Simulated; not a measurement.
**Molecular dynamics of C$_{3}$H$_{9}$BO**

input.yaml

```yaml
crystal:
  periodic: [false, false, false]
  atoms:
    - { symbol: B, position_ang: [-0.315, 0.6444, 0.8866] }
    - { symbol: C, position_ang: [1.1244, -0.0402, -0.0655] }
    - { symbol: C, position_ang: [0.6747, -1.3243, -0.7627] }
    - { symbol: O, position_ang: [0.0281, 0.6453, 2.136] }
    - { symbol: H, position_ang: [0.8706, 0.1695, 1.298] }
    - { symbol: C, position_ang: [-1.6208, 1.0249, 0.0764] }
    - { symbol: H, position_ang: [2.0962, -0.2349, 0.4162] }
    - { symbol: H, position_ang: [1.3247, 0.7422, -0.7997] }
    - { symbol: H, position_ang: [1.4594, -1.7275, -1.4047] }
    - { symbol: H, position_ang: [-0.1993, -1.1379, -1.3825] }
    - { symbol: H, position_ang: [0.413, -2.0896, -0.0335] }
    - { symbol: H, position_ang: [-2.2031, 0.1322, -0.1417] }
    - { symbol: H, position_ang: [-2.2569, 1.6929, 0.6502] }
    - { symbol: H, position_ang: [-1.3959, 1.5029, -0.8733] }
magnetization:
  spin_polarized: true
basis:
  gaussian: { orbitals: "6-31G" }
hamiltonian:
  xc: revpbe
md:
  timestep: 0.5
  n_steps: 150
  ensemble: nve
  temperature: 300.0
  initial_velocities: maxwell_boltzmann
  seed: 532004
```

Command:

```bash
$ dft run input.yaml --threads 1 --pin off --max-ram 2048MiB --backend cpu --events-out ev --progress --plain --runs-dir out
```

It starts from a rough guess of a transition structure, not a stationary point.

Output, in part (one step line in 2, the closing report, with atoms numbered from 0):

```
md step     0: t =     0.00 fs  T =   300.0 K  F+E_penalty+E_count = -5976.96413135 eV  E_kin = 0.465336 eV  conserved = -5976.49879535 eV  (29 SCF iters)
md step     2: t =     1.00 fs  T =   264.0 K  F+E_penalty+E_count = -5976.90702367 eV  E_kin = 0.409529 eV  conserved = -5976.49749470 eV  (29 SCF iters)
md step     4: t =     2.00 fs  T =   241.5 K  F+E_penalty+E_count = -5976.87090911 eV  E_kin = 0.374555 eV  conserved = -5976.49635401 eV  (28 SCF iters)
md step     6: t =     3.00 fs  T =   272.2 K  F+E_penalty+E_count = -5976.91910514 eV  E_kin = 0.422219 eV  conserved = -5976.49688645 eV  (29 SCF iters)
md step     8: t =     4.00 fs  T =   340.7 K  F+E_penalty+E_count = -5977.02607087 eV  E_kin = 0.528422 eV  conserved = -5976.49764904 eV  (30 SCF iters)
md step    10: t =     5.00 fs  T =   420.3 K  F+E_penalty+E_count = -5977.14916567 eV  E_kin = 0.651863 eV  conserved = -5976.49730237 eV  (29 SCF iters)
md step    12: t =     6.00 fs  T =   522.3 K  F+E_penalty+E_count = -5977.30653537 eV  E_kin = 0.810184 eV  conserved = -5976.49635110 eV  (30 SCF iters)
md step    14: t =     7.00 fs  T =   684.0 K  F+E_penalty+E_count = -5977.55698413 eV  E_kin = 1.060965 eV  conserved = -5976.49601931 eV  (30 SCF iters)
md step    16: t =     8.00 fs  T =   922.2 K  F+E_penalty+E_count = -5977.92835211 eV  E_kin = 1.430490 eV  conserved = -5976.49786233 eV  (30 SCF iters)
md step    18: t =     9.00 fs  T =  1181.7 K  F+E_penalty+E_count = -5978.33411694 eV  E_kin = 1.832984 eV  conserved = -5976.50113299 eV  (27 SCF iters)
md step    20: t =    10.00 fs  T =  1375.6 K  F+E_penalty+E_count = -5978.63324161 eV  E_kin = 2.133706 eV  conserved = -5976.49953574 eV  (26 SCF iters)
md step    22: t =    11.00 fs  T =  1528.0 K  F+E_penalty+E_count = -5978.87094186 eV  E_kin = 2.370168 eV  conserved = -5976.50077347 eV  (28 SCF iters)
md step    24: t =    12.00 fs  T =  1589.4 K  F+E_penalty+E_count = -5978.97025059 eV  E_kin = 2.465298 eV  conserved = -5976.50495264 eV  (28 SCF iters)
md step    26: t =    13.00 fs  T =  1468.0 K  F+E_penalty+E_count = -5978.77825216 eV  E_kin = 2.277037 eV  conserved = -5976.50121467 eV  (28 SCF iters)
md step    28: t =    14.00 fs  T =  1283.5 K  F+E_penalty+E_count = -5978.48908246 eV  E_kin = 1.990817 eV  conserved = -5976.49826542 eV  (27 SCF iters)
md step    30: t =    15.00 fs  T =  1148.3 K  F+E_penalty+E_count = -5978.27939502 eV  E_kin = 1.781188 eV  conserved = -5976.49820690 eV  (27 SCF iters)
md step    32: t =    16.00 fs  T =  1075.5 K  F+E_penalty+E_count = -5978.16648354 eV  E_kin = 1.668187 eV  conserved = -5976.49829699 eV  (28 SCF iters)
md step    34: t =    17.00 fs  T =  1060.6 K  F+E_penalty+E_count = -5978.14337081 eV  E_kin = 1.645176 eV  conserved = -5976.49819486 eV  (28 SCF iters)
md step    36: t =    18.00 fs  T =  1099.3 K  F+E_penalty+E_count = -5978.20500157 eV  E_kin = 1.705131 eV  conserved = -5976.49987046 eV  (25 SCF iters)
md step    38: t =    19.00 fs  T =  1117.7 K  F+E_penalty+E_count = -5978.23912011 eV  E_kin = 1.733679 eV  conserved = -5976.50544129 eV  (26 SCF iters)
md step    40: t =    20.00 fs  T =   948.7 K  F+E_penalty+E_count = -5977.97591118 eV  E_kin = 1.471593 eV  conserved = -5976.50431825 eV  (28 SCF iters)
md step    42: t =    21.00 fs  T =   736.6 K  F+E_penalty+E_count = -5977.63126132 eV  E_kin = 1.142566 eV  conserved = -5976.48869570 eV  (28 SCF iters)
md step    44: t =    22.00 fs  T =   865.0 K  F+E_penalty+E_count = -5977.84688724 eV  E_kin = 1.341692 eV  conserved = -5976.50519572 eV  (25 SCF iters)
md step    46: t =    23.00 fs  T =   922.0 K  F+E_penalty+E_count = -5977.93576418 eV  E_kin = 1.430105 eV  conserved = -5976.50565927 eV  (25 SCF iters)
md step    48: t =    24.00 fs  T =   791.2 K  F+E_penalty+E_count = -5977.72497728 eV  E_kin = 1.227236 eV  conserved = -5976.49774143 eV  (25 SCF iters)
md step    50: t =    25.00 fs  T =   723.9 K  F+E_penalty+E_count = -5977.61837825 eV  E_kin = 1.122838 eV  conserved = -5976.49554012 eV  (27 SCF iters)
md step    52: t =    26.00 fs  T =   819.7 K  F+E_penalty+E_count = -5977.76837844 eV  E_kin = 1.271525 eV  conserved = -5976.49685383 eV  (28 SCF iters)
md step    54: t =    27.00 fs  T =  1030.3 K  F+E_penalty+E_count = -5978.09843424 eV  E_kin = 1.598099 eV  conserved = -5976.50033552 eV  (28 SCF iters)
md step    56: t =    28.00 fs  T =  1200.7 K  F+E_penalty+E_count = -5978.37148964 eV  E_kin = 1.862478 eV  conserved = -5976.50901193 eV  (28 SCF iters)
md step    58: t =    29.00 fs  T =  1061.2 K  F+E_penalty+E_count = -5978.15381553 eV  E_kin = 1.646077 eV  conserved = -5976.50773866 eV  (27 SCF iters)
md step    60: t =    30.00 fs  T =   837.9 K  F+E_penalty+E_count = -5977.78490681 eV  E_kin = 1.299629 eV  conserved = -5976.48527782 eV  (27 SCF iters)
md step    62: t =    31.00 fs  T =  1076.6 K  F+E_penalty+E_count = -5978.17897956 eV  E_kin = 1.669917 eV  conserved = -5976.50906298 eV  (28 SCF iters)
md step    64: t =    32.00 fs  T =  1189.8 K  F+E_penalty+E_count = -5978.35141824 eV  E_kin = 1.845460 eV  conserved = -5976.50595790 eV  (28 SCF iters)
md step    66: t =    33.00 fs  T =  1089.0 K  F+E_penalty+E_count = -5978.18846068 eV  E_kin = 1.689207 eV  conserved = -5976.49925357 eV  (25 SCF iters)
md step    68: t =    34.00 fs  T =   995.2 K  F+E_penalty+E_count = -5978.04153923 eV  E_kin = 1.543686 eV  conserved = -5976.49785371 eV  (26 SCF iters)
md step    70: t =    35.00 fs  T =   982.9 K  F+E_penalty+E_count = -5978.02203533 eV  E_kin = 1.524579 eV  conserved = -5976.49745658 eV  (27 SCF iters)
md step    72: t =    36.00 fs  T =  1066.5 K  F+E_penalty+E_count = -5978.15271117 eV  E_kin = 1.654260 eV  conserved = -5976.49845121 eV  (28 SCF iters)
md step    74: t =    37.00 fs  T =  1200.2 K  F+E_penalty+E_count = -5978.36334655 eV  E_kin = 1.861670 eV  conserved = -5976.50167679 eV  (29 SCF iters)
md step    76: t =    38.00 fs  T =  1261.5 K  F+E_penalty+E_count = -5978.46111268 eV  E_kin = 1.956814 eV  conserved = -5976.50429875 eV  (29 SCF iters)
md step    78: t =    39.00 fs  T =  1167.8 K  F+E_penalty+E_count = -5978.31125497 eV  E_kin = 1.811379 eV  conserved = -5976.49987634 eV  (29 SCF iters)
md step    80: t =    40.00 fs  T =  1053.6 K  F+E_penalty+E_count = -5978.12996192 eV  E_kin = 1.634263 eV  conserved = -5976.49569877 eV  (30 SCF iters)
md step    82: t =    41.00 fs  T =  1039.7 K  F+E_penalty+E_count = -5978.11263955 eV  E_kin = 1.612697 eV  conserved = -5976.49994242 eV  (28 SCF iters)
md step    84: t =    42.00 fs  T =  1025.4 K  F+E_penalty+E_count = -5978.09078448 eV  E_kin = 1.590530 eV  conserved = -5976.50025424 eV  (30 SCF iters)
md step    86: t =    43.00 fs  T =   984.0 K  F+E_penalty+E_count = -5978.02528885 eV  E_kin = 1.526289 eV  conserved = -5976.49900011 eV  (31 SCF iters)
md step    88: t =    44.00 fs  T =   952.7 K  F+E_penalty+E_count = -5977.97648787 eV  E_kin = 1.477704 eV  conserved = -5976.49878349 eV  (30 SCF iters)
md step    90: t =    45.00 fs  T =   944.6 K  F+E_penalty+E_count = -5977.96352856 eV  E_kin = 1.465150 eV  conserved = -5976.49837826 eV  (31 SCF iters)
md step    92: t =    46.00 fs  T =   972.2 K  F+E_penalty+E_count = -5978.00647373 eV  E_kin = 1.508038 eV  conserved = -5976.49843531 eV  (29 SCF iters)
md step    94: t =    47.00 fs  T =  1022.0 K  F+E_penalty+E_count = -5978.08665809 eV  E_kin = 1.585309 eV  conserved = -5976.50134939 eV  (28 SCF iters)
md step    96: t =    48.00 fs  T =   988.8 K  F+E_penalty+E_count = -5978.03878401 eV  E_kin = 1.533727 eV  conserved = -5976.50505687 eV  (29 SCF iters)
md step    98: t =    49.00 fs  T =   798.7 K  F+E_penalty+E_count = -5977.73688836 eV  E_kin = 1.238830 eV  conserved = -5976.49805831 eV  (26 SCF iters)
md step   100: t =    50.00 fs  T =   703.4 K  F+E_penalty+E_count = -5977.58596825 eV  E_kin = 1.091126 eV  conserved = -5976.49484206 eV  (27 SCF iters)
md step   102: t =    51.00 fs  T =   787.1 K  F+E_penalty+E_count = -5977.72504587 eV  E_kin = 1.220854 eV  conserved = -5976.50419159 eV  (29 SCF iters)
md step   104: t =    52.00 fs  T =   767.4 K  F+E_penalty+E_count = -5977.69198673 eV  E_kin = 1.190256 eV  conserved = -5976.50173064 eV  (31 SCF iters)
md step   106: t =    53.00 fs  T =   665.7 K  F+E_penalty+E_count = -5977.53003398 eV  E_kin = 1.032624 eV  conserved = -5976.49740978 eV  (31 SCF iters)
md step   108: t =    54.00 fs  T =   628.7 K  F+E_penalty+E_count = -5977.47144179 eV  E_kin = 0.975177 eV  conserved = -5976.49626517 eV  (29 SCF iters)
md step   110: t =    55.00 fs  T =   707.4 K  F+E_penalty+E_count = -5977.59438925 eV  E_kin = 1.097335 eV  conserved = -5976.49705409 eV  (29 SCF iters)
md step   112: t =    56.00 fs  T =   875.3 K  F+E_penalty+E_count = -5977.85636481 eV  E_kin = 1.357720 eV  conserved = -5976.49864476 eV  (29 SCF iters)
md step   114: t =    57.00 fs  T =  1062.9 K  F+E_penalty+E_count = -5978.15100696 eV  E_kin = 1.648721 eV  conserved = -5976.50228593 eV  (25 SCF iters)
md step   116: t =    58.00 fs  T =  1134.5 K  F+E_penalty+E_count = -5978.26603800 eV  E_kin = 1.759802 eV  conserved = -5976.50623627 eV  (25 SCF iters)
md step   118: t =    59.00 fs  T =  1021.7 K  F+E_penalty+E_count = -5978.08155956 eV  E_kin = 1.584777 eV  conserved = -5976.49678303 eV  (27 SCF iters)
md step   120: t =    60.00 fs  T =  1032.6 K  F+E_penalty+E_count = -5978.09823568 eV  E_kin = 1.601713 eV  conserved = -5976.49652268 eV  (27 SCF iters)
md step   122: t =    61.00 fs  T =  1172.3 K  F+E_penalty+E_count = -5978.32460199 eV  E_kin = 1.818354 eV  conserved = -5976.50624777 eV  (29 SCF iters)
md step   124: t =    62.00 fs  T =  1130.8 K  F+E_penalty+E_count = -5978.25561684 eV  E_kin = 1.754084 eV  conserved = -5976.50153286 eV  (25 SCF iters)
md step   126: t =    63.00 fs  T =  1000.9 K  F+E_penalty+E_count = -5978.04946331 eV  E_kin = 1.552439 eV  conserved = -5976.49702389 eV  (26 SCF iters)
md step   128: t =    64.00 fs  T =   946.4 K  F+E_penalty+E_count = -5977.96404486 eV  E_kin = 1.468000 eV  conserved = -5976.49604470 eV  (28 SCF iters)
md step   130: t =    65.00 fs  T =  1012.4 K  F+E_penalty+E_count = -5978.06785385 eV  E_kin = 1.570399 eV  conserved = -5976.49745468 eV  (28 SCF iters)
md step   132: t =    66.00 fs  T =  1144.3 K  F+E_penalty+E_count = -5978.27572366 eV  E_kin = 1.774973 eV  conserved = -5976.50075052 eV  (27 SCF iters)
md step   134: t =    67.00 fs  T =  1213.1 K  F+E_penalty+E_count = -5978.38708669 eV  E_kin = 1.881660 eV  conserved = -5976.50542685 eV  (29 SCF iters)
md step   136: t =    68.00 fs  T =  1073.3 K  F+E_penalty+E_count = -5978.16946097 eV  E_kin = 1.664886 eV  conserved = -5976.50457516 eV  (28 SCF iters)
md step   138: t =    69.00 fs  T =   836.9 K  F+E_penalty+E_count = -5977.79061153 eV  E_kin = 1.298208 eV  conserved = -5976.49240391 eV  (30 SCF iters)
md step   140: t =    70.00 fs  T =   867.2 K  F+E_penalty+E_count = -5977.84444934 eV  E_kin = 1.345085 eV  conserved = -5976.49936417 eV  (29 SCF iters)
md step   142: t =    71.00 fs  T =   984.8 K  F+E_penalty+E_count = -5978.03221327 eV  E_kin = 1.527559 eV  conserved = -5976.50465404 eV  (28 SCF iters)
md step   144: t =    72.00 fs  T =   960.2 K  F+E_penalty+E_count = -5977.98975152 eV  E_kin = 1.489355 eV  conserved = -5976.50039626 eV  (30 SCF iters)
md step   146: t =    73.00 fs  T =   897.1 K  F+E_penalty+E_count = -5977.88867134 eV  E_kin = 1.391554 eV  conserved = -5976.49711738 eV  (29 SCF iters)
md step   148: t =    74.00 fs  T =   920.5 K  F+E_penalty+E_count = -5977.92393812 eV  E_kin = 1.427842 eV  conserved = -5976.49609597 eV  (31 SCF iters)
md step   150: t =    75.00 fs  T =  1074.3 K  F+E_penalty+E_count = -5978.16337148 eV  E_kin = 1.666392 eV  conserved = -5976.49697954 eV  (30 SCF iters)
Total energy: -5978.16340093 eV, -219.6934528394 hartree
Atom 0 at    -0.298318     0.477579     0.799442 Å, force     4.973701    -0.784475     3.741047 eV/Å
Atom 1 at     1.056813    -0.156627     0.008256 Å, force    -0.280962     1.208939     0.070532 eV/Å
Atom 2 at     0.635384    -1.256756    -1.054897 Å, force     0.692110    -0.753705     1.100749 eV/Å
Atom 3 at     0.143641     0.832402     2.192310 Å, force    -2.565809     0.831636     0.608682 eV/Å
Atom 4 at    -0.558027     1.322545     2.929470 Å, force     1.974556    -1.604223    -2.896891 eV/Å
Atom 5 at    -1.563892     0.889128     0.169152 Å, force    -2.722363     1.501286    -0.726703 eV/Å
Atom 6 at     1.958278    -0.340763     0.759685 Å, force    -1.791665    -0.204610    -1.530704 eV/Å
Atom 7 at     1.349201     0.737498    -0.596997 Å, force     0.363622     0.132725     0.215344 eV/Å
Atom 8 at     1.378505    -1.768326    -1.738251 Å, force    -0.131349     1.034891     0.488941 eV/Å
Atom 9 at    -0.268355    -1.001645    -1.627038 Å, force     0.107757     0.388511    -0.150916 eV/Å
Atom 10 at     0.334864    -2.036064    -0.370334 Å, force    -0.535240    -1.270203     0.123444 eV/Å
Atom 11 at    -2.284103     0.051031    -0.071119 Å, force     0.450561     0.854601    -0.004820 eV/Å
Atom 12 at    -2.073077     1.753790     0.733230 Å, force     0.203235    -1.214714    -0.580965 eV/Å
Atom 13 at    -1.145620     1.351363    -0.751037 Å, force    -0.738155    -0.120660    -0.457740 eV/Å
Dipole moment:    -0.410974     0.147328    -0.026296 e Å
```

All steps were run. The conserved energy stayed within 0.98 meV per atom of its start (net change 0.13 meV per atom), so the integration is sound. The system heated up, since it started high on the potential surface and ran downhill. A run of 0.075 ps of so small a system gives no equilibrium averages. The orbitals stay closed-shell, which can raise the energy where a bond breaks towards radicals; this wasn't checked here. Limits of this set-up: no polarisation functions.

The step under study would form C2–H5 and break B1–C2, O4–H5. These pairs go: C2–H5 1.40 → 3.65 Å, B1–C2 1.86 → 1.69 Å, O4–H5 1.28 → 1.13 Å. In the last frame they stand as before the step (other bonds may differ from the relaxed reactants and products). Also parted: B1–H5 1.34 → 2.31 Å. It ends as one piece, C3H9BO. Pairs count as bonded within 1.25 times the sum of covalent radii (0.12 Å more for H–H).

Last frame:

```xyz
14
Properties=species:S:1:pos:R:3
B -0.298 0.478 0.799
C 1.057 -0.157 0.008
C 0.635 -1.257 -1.055
O 0.144 0.832 2.192
H -0.558 1.323 2.929
C -1.564 0.889 0.169
H 1.958 -0.341 0.760
H 1.349 0.738 -0.597
H 1.379 -1.768 -1.738
H -0.268 -1.002 -1.627
H 0.335 -2.036 -0.370
H -2.284 0.051 -0.071
H -2.073 1.754 0.733
H -1.146 1.351 -0.751
```

The run took 10 min on 1 thread of Arm Neoverse V2, with other jobs on the host, peak memory 0.14 GiB.
